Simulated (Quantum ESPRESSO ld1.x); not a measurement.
Initial-state core-level shifts of the einsteinium ion Es+ when its valence configuration changes from [Rn] 5f11 7s1. Calculated with ld1.x of Quantum ESPRESSO 7.5: Dirac Kohn-Sham, relativistic LDA (MacDonald-Vosko exchange, VWN5 correlation), spin-unpolarised, spherical densities, point nucleus; open shells are shared between the two j in proportion to 2j + 1. Shifts are changes of the shell-averaged eigenvalues in eV (positive: less bound).

5f10.5 7s1.5: 4s -3.368; 5p -3.302; 5d -3.214; 6s -2.551
5f11 6d1: 4s +0.889; 5p +0.913; 5d +0.932; 6s +1.008
5f10 7s1 7p1: 4s -8.592; 5p -8.434; 5d -8.244; 6s -6.832
5f9 6d2 7s1: 4s -11.728; 5p -11.271; 5d -10.792; 6s -7.568
5f12: 4s +5.837; 5p +5.776; 5d +5.651; 6s +4.629
5f10 6d1 7s1: 4s -5.685; 5p -5.507; 5d -5.297; 6s -3.828
5f11 7p1: 4s -1.619; 5p -1.626; 5d -1.634; 6s -1.676
5f9 7s1 7p2: 4s -17.926; 5p -17.480; 5d -17.026; 6s -13.799
5f10 7s2: 4s -6.977; 5p -6.817; 5d -6.625; 6s -5.203

Run times: 10 timed runs behind this needed 1.7 to 2.6 s of wall time each (median 2.2 s), on one thread (processor not recorded).
